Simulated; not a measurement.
The numbers below are computed, except where a source is named.
All-electron atom: neutral vanadium in [Ar] 3d3 4s2.

Level of theory: non-relativistic Kohn-Sham, BLYP, spin-polarised, spherical densities, point nucleus; open shells are filled with parallel spins first (a radial shooting solver on a logarithmic mesh with Libxc functionals).

Energy parts (Ry):
| part | energy |
|---|---|
| total | -1887.84801 |
| kinetic | 1886.32497 |
| electron-nucleus | -4475.29387 |
| Hartree | 791.49139 |
| exchange-correlation | -90.37051 |

Orbitals (lengths in bohr, moments of r in powers of bohr; <r^-3> diverges for s and p1/2):
orbital,occ.,eigenvalue (Ry),<r^4>,<r^2>,<r^-3>
1s down,1,-391.5348,0.00009302,0.006031,-
1s up,1,-391.5344,0.00009302,0.006031,-
2s up,1,-43.73128,0.02299,0.1145,-
2s down,1,-43.66018,0.02286,0.1142,-
2p up,3,-36.89168,0.01787,0.09335,302.0
2p down,3,-36.83735,0.01774,0.09306,302.6
3s up,1,-5.12619,1.808,1.055,-
3s down,1,-4.92274,1.839,1.061,-
3p up,3,-3.27444,2.640,1.224,35.78
3p down,3,-3.07642,2.737,1.239,35.41
3d up,3,-0.44023,19.95,2.638,2.631
4s up,1,-0.34761,278.2,12.76,-
4s down,1,-0.30856,342.2,14.11,-
3d down,0,-0.27623,36.43,3.323,2.405

The highest occupied level is 4s down at -4.198 eV. Virial ratio -V/T = 2.00081.

Timing: the calculation behind this took 0.14 s (wall time) on one thread (processor not recorded).
